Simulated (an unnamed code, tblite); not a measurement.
Cost and result up the ladder for InCl2(nPr) (C₃H₇Cl₂In) (13 atoms). Total charge 0; singlet. Geometry: r2SCAN-D4/def2-SVP.

```xyz
13

In   -2.2223   -0.0831    1.0280
Cl   -3.6944    1.7580    1.0653
Cl   -3.4045   -2.1139    1.2186
C    -0.0805    0.0633    0.7688
C     0.3436   -0.0338   -0.6983
C     1.8602    0.0685   -0.8575
H     0.3593   -0.7475    1.3730
H     0.2204    1.0249    1.2166
H    -0.1391    0.7658   -1.2883
H    -0.0049   -0.9874   -1.1336
H     2.3714   -0.7410   -0.3113
H     2.1545   -0.0009   -1.9166
H     2.2362    1.0272   -0.4647
```

The unnamed code on 2 threads of AMD EPYC 7R13 on a shared host; xTB runs through tblite. Times are rough, summed over both states, and most runs start from the orbitals of an earlier one. PBE0-D4/def2-TZVP serves as the yardstick here, not as an exact answer. The other state is a triplet.

In the def2 sets In takes a core potential; there is no spin–orbit coupling. The xTB rows come from tblite.

xTB has no spin-polarisation term.

| level | functions | wall time |
| --- | --- | --- |
| GFN2-xTB | 46 | – |
| GFN1-xTB | 53 | – |
| PBE-D4/def2-TZVP | 259 | 13 s |
| r2SCAN-D4/def2-TZVP | 259 | 29 s |
| PBE0-D4/def2-TZVP (with forces) | 259 | 37 s |

Q: Estimate what each level gives for the vertical triplet (eV).

A: 
```
                          level  vertical triplet (eV)  difference from PBE0-D4/def2-TZVP (eV)
                       GFN2-xTB                   3.34                                   -1.08
                       GFN1-xTB                   4.51                                    0.09
               PBE-D4/def2-TZVP                   4.06                                   -0.36
            r2SCAN-D4/def2-TZVP                   4.20                                   -0.23
PBE0-D4/def2-TZVP (with forces)                   4.42                                    0.00
```
